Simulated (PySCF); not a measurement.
**A series of tetrahedral complexes of Ti(II)**

All values are computed with PySCF: state-averaged CASSCF of the d shell with SC-NEVPT2, spin-free X2C, triple-zeta basis on the metal and double-zeta on the ligands, mean-field spin-orbit coupling; model geometries with bond lengths from ionic radii.

```
     complex  point group  M–L / Å  L–M–L / °  solvent
   [TiBr4]2-           Td     2.60        109    water
 [Ti(SH)4]2-           S4     2.48        109    water
[Ti(NCH)4]2+           Td     2.16        109     none
[Ti(H2O)4]2+          D2d     2.10        109     none
```

(1) Rank by 10Dq at CASSCF level, lowest first.
A. [Ti(NCH)4]2+
B. [TiBr4]2-
C. [Ti(H2O)4]2+
D. [Ti(SH)4]2-

(2) Rank by the nephelauxetic ratio at CASSCF level, lowest first.
A. [Ti(NCH)4]2+
B. [TiBr4]2-
C. [Ti(H2O)4]2+
D. [Ti(SH)4]2-

(3) Rank by the spin-orbit constant ζ, lowest first.
A. [Ti(SH)4]2-
B. [Ti(H2O)4]2+
C. [TiBr4]2-
D. [Ti(NCH)4]2+

(4) What are the ground states and moments?

In [Ti(SH)4]2-, [Ti(H2O)4]2+ the symmetry is lower than cubic, so the total splitting isn't 10Dq alone: it holds the effect of the lower symmetry too.

The tetrahedral shape is imposed. Real complexes may take another, with another ground state.

## Answers

(1) B (2812 cm⁻¹), D (3804 cm⁻¹), C (5148 cm⁻¹), A (5538 cm⁻¹).

(2) D (0.806), A (0.836), B (0.878), C (0.900).

(3) C (85 cm⁻¹), A (100 cm⁻¹), D (106 cm⁻¹), B (111 cm⁻¹).

(4) 
```tsv
complex	shell	ground state (NEVPT2)	total orbital splitting (CASSCF fit) / cm⁻¹	μeff(300 K) / μB
[TiBr4]2-	d2	3A2	2812	2.90
[Ti(SH)4]2-	d2	3B (from 3A2)	6602	2.89
[Ti(NCH)4]2+	d2	3A2	5538	2.86
[Ti(H2O)4]2+	d2	3B1 (from 3A2)	7627	2.87
```

Time and hardware: 4 timed runs behind this (inputs of 5 to 13 atoms) took 5.8 to 26 s of wall time each, on one thread of various Arm Neoverse processors. The hosts were shared, so the times are rough.
